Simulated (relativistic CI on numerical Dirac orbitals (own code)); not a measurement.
# Line list: Electric-dipole lines, Mt LXII

Calculated at this level of theory: Dirac-Coulomb-Breit CI, orbitals from a KLI potential per configuration, model QED (radiative potential, 1s self-energy scaled to tabulated hydrogen-like ionisation energies), unscaled Slater integrals (own radial code, finite nucleus).

CI space (outside the closed core [Ar] 3d10): 4s²4p⁶4d¹⁰4f², 4s²4p⁶4d⁹4f³, 4s²4p⁵4d¹⁰4f³, 4s²4p⁶4d¹⁰4f5s, 4s²4p⁶4d¹⁰4f5p, 4s²4p⁶4d¹⁰5s², 4s4p⁶4d¹⁰4f³, 4s²4p⁶4d⁹4f²5s, 4s²4p⁶4d¹⁰5s5p, 4s²4p⁶4d¹⁰4f5d, 4s²4p⁶4d⁹4f5s², 4s²4p⁶4d⁹4f²5p, 4s²4p⁶4d¹⁰5s5d, 4s²4p⁶4d¹⁰5p², 4s²4p⁶4d¹⁰4f5f, 4s²4p⁶4d⁹4f5s5p. Levels of other configurations are missing.

```
λ vac (nm)                  Lower                    Upper   A (s⁻¹)  log gf  S velocity/length
    2.5858  4s²4p⁶4d¹⁰4f² ³F2 [2]  4s²4p⁶4d⁹4f³ ³D°1 [169]  4.90e+11   -0.83               0.73
    2.6314  4s²4p⁶4d¹⁰4f² ³H4 [1]  4s²4p⁶4d⁹4f³ ³F°3 [137]  2.58e+11   -0.73               0.72
    2.6437  4s²4p⁶4d¹⁰4f² ³H4 [1]  4s²4p⁶4d⁹4f³ ³G°3 [132]  5.60e+11   -0.39               0.70
    2.6635  4s²4p⁶4d¹⁰4f² ³H4 [1]  4s²4p⁶4d⁹4f³ ³G°5 [120]  1.56e+11   -0.74               0.79
    2.6678  4s²4p⁶4d¹⁰4f² ³F2 [2]  4s²4p⁶4d⁹4f³ ³F°3 [137]  4.80e+11   -0.45               0.79
    2.6697  4s²4p⁶4d¹⁰4f² ³H4 [1]  4s²4p⁶4d⁹4f³ ³I°5 [115]  3.41e+12    0.60               0.81
    2.6777  4s²4p⁶4d¹⁰4f² ³H5 [4]  4s²4p⁶4d⁹4f³ ³I°6 [197]  5.40e+11   -0.12               0.83
    2.6779  4s²4p⁶4d¹⁰4f² ³H5 [4]  4s²4p⁶4d⁹4f³ ³G°4 [196]  2.73e+11   -0.58               0.71
    2.6803  4s²4p⁶4d¹⁰4f² ³P0 [3]  4s²4p⁶4d⁹4f³ ³D°1 [169]  1.90e+12   -0.21               0.76
    2.6805  4s²4p⁶4d¹⁰4f² ³F2 [2]  4s²4p⁶4d⁹4f³ ³G°3 [132]  1.85e+12    0.14               0.78
    2.6835  4s²4p⁶4d¹⁰4f² ³H4 [1]  4s²4p⁶4d⁹4f³ ³H°5 [108]  1.01e+11   -0.92               0.80
    2.6908  4s²4p⁶4d¹⁰4f² ³F2 [2]  4s²4p⁶4d⁹4f³ ³F°2 [126]  9.61e+11   -0.28               0.74
    2.6943  4s²4p⁶4d¹⁰4f² ³H5 [4]  4s²4p⁶4d⁹4f³ ³H°5 [191]  1.26e+12    0.18               0.73
    2.6961  4s²4p⁶4d¹⁰4f² ¹G4 [5]  4s²4p⁶4d⁹4f³ ³G°4 [196]  1.21e+12    0.07               0.75
    2.6981  4s²4p⁶4d¹⁰4f² ³H5 [4]  4s²4p⁶4d⁹4f³ ¹G°4 [190]  2.13e+11   -0.68               0.69
    2.6994  4s²4p⁶4d¹⁰4f² ³P0 [3]  4s²4p⁶4d⁹4f³ ³D°1 [163]  4.53e+11   -0.83               0.77
    2.6995  4s²4p⁶4d¹⁰4f² ³F3 [6]  4s²4p⁶4d⁹4f³ ³G°4 [196]  9.96e+11   -0.01               0.79
    2.7004  4s²4p⁶4d¹⁰4f² ³F2 [2]  4s²4p⁶4d⁹4f³ ³F°2 [121]  1.19e+12   -0.19               0.73
    2.7061  4s²4p⁶4d¹⁰4f² ³H5 [4]  4s²4p⁶4d⁹4f³ ³F°4 [187]  1.09e+12    0.03               0.68
    2.7128  4s²4p⁶4d¹⁰4f² ¹G4 [5]  4s²4p⁶4d⁹4f³ ³H°5 [191]  1.05e+12    0.11               0.79
    2.7177  4s²4p⁶4d¹⁰4f² ¹G4 [5]  4s²4p⁶4d⁹4f³ ³D°3 [188]  9.32e+11   -0.14               0.68
    2.7211  4s²4p⁶4d¹⁰4f² ³F3 [6]  4s²4p⁶4d⁹4f³ ³D°3 [188]  8.44e+11   -0.18               0.72
    2.7247  4s²4p⁶4d¹⁰4f² ¹G4 [5]  4s²4p⁶4d⁹4f³ ³F°4 [187]  5.18e+11   -0.28               0.71
    2.7350  4s²4p⁶4d¹⁰4f² ³H4 [1]   4s²4p⁶4d⁹4f³ ³G°3 [95]  1.15e+12   -0.04               0.68
    2.7385  4s²4p⁶4d¹⁰4f² ³P2 [8]  4s²4p⁶4d⁹4f³ ³D°2 [199]  6.67e+11   -0.43               0.72
    2.7398  4s²4p⁶4d¹⁰4f² ¹G4 [5]  4s²4p⁶4d⁹4f³ ³F°3 [182]  6.72e+11   -0.28               0.69
    2.7405  4s²4p⁶4d¹⁰4f² ³F3 [6]  4s²4p⁶4d⁹4f³ ⁵F°2 [184]  1.43e+12   -0.10               0.69
    2.7405  4s²4p⁶4d¹⁰4f² ³H4 [1]   4s²4p⁶4d⁹4f³ ³H°4 [94]  1.82e+12    0.27               0.72
    2.7432  4s²4p⁶4d¹⁰4f² ³F3 [6]  4s²4p⁶4d⁹4f³ ³F°3 [182]  2.28e+11   -0.75               0.75
    2.7439  4s²4p⁶4d¹⁰4f² ³H5 [4]  4s²4p⁶4d⁹4f³ ¹I°6 [178]  6.61e+11   -0.01               0.80
    2.7444  4s²4p⁶4d¹⁰4f² ¹I6 [7]  4s²4p⁶4d⁹4f³ ³I°6 [197]  1.64e+12    0.38               0.72
    2.7503  4s²4p⁶4d¹⁰4f² ³H5 [4]  4s²4p⁶4d⁹4f³ ³F°4 [177]  3.07e+11   -0.50               0.68
    2.7514  4s²4p⁶4d¹⁰4f² ³P2 [8]  4s²4p⁶4d⁹4f³ ⁵P°1 [195]  1.16e+12   -0.40               0.69
    2.7537  4s²4p⁶4d¹⁰4f² ¹I6 [7]  4s²4p⁶4d⁹4f³ ¹K°7 [192]  1.64e+12    0.45               0.80
    2.7579  4s²4p⁶4d¹⁰4f² ³F2 [2]  4s²4p⁶4d⁹4f³ ³D°1 [100]  1.34e+12   -0.34               0.69
    2.7677  4s²4p⁶4d¹⁰4f² ³P1 [9]  4s²4p⁶4d⁹4f³ ³D°2 [199]  5.99e+11   -0.46               0.74
    2.7691  4s²4p⁶4d¹⁰4f² ³H5 [4]  4s²4p⁶4d⁹4f³ ³I°6 [171]  5.36e+11   -0.10               0.79
    2.7730  4s²4p⁶4d¹⁰4f² ³F3 [6]  4s²4p⁶4d⁹4f³ ³F°4 [177]  3.39e+11   -0.45               0.75
    2.7744  4s²4p⁶4d¹⁰4f² ³F2 [2]   4s²4p⁶4d⁹4f³ ³G°3 [95]  4.03e+11   -0.49               0.76
    2.7782  4s²4p⁶4d¹⁰4f² ³H5 [4]  4s²4p⁶4d⁹4f³ ³I°5 [165]  3.66e+11   -0.33               0.71
    2.7929  4s²4p⁶4d¹⁰4f² ³P2 [8]  4s²4p⁶4d⁹4f³ ³F°3 [182]  3.41e+11   -0.55               0.72
    2.7978  4s²4p⁶4d¹⁰4f² ¹G4 [5]  4s²4p⁶4d⁹4f³ ³I°5 [165]  3.46e+11   -0.35               0.76
    2.8245  4s²4p⁶4d¹⁰4f² ³H5 [4]  4s²4p⁶4d⁹4f³ ³H°6 [153]  1.37e+11   -0.67               0.80
    2.8409  4s²4p⁶4d¹⁰4f² ¹G4 [5]  4s²4p⁶4d⁹4f³ ¹H°5 [154]  2.21e+11   -0.53               0.78
    2.9065  4s²4p⁶4d¹⁰4f² ¹I6 [7]  4s²4p⁶4d⁹4f³ ³I°7 [149]  1.38e+11   -0.58               0.81
```

Terms are leading LS components. Brackets give the number of a level in order of energy, since labels repeat. The list gives strong lines, with weight on those to low levels, among the lowest 200 of 1885 levels, so that lines to higher ones, which can be the strongest, are missing. Levels whose partners in the same complex of configurations lie outside the list can be far off, and so can their lines. Rates are taken at the computed energies, electric ones in the length gauge. A velocity-to-length ratio far from 1 marks an uncertain rate.

At this charge energies of transitions that change n are usually good to better than 1 %, and those within a shell (Δn = 0) to a few per cent.

LS names give the leading component of a level, which can be under half, so a name can repeat, a term be missing and a line seem to break the LS rules.

Cost: the calculation behind this took 1.9 s on one thread (processor not recorded).
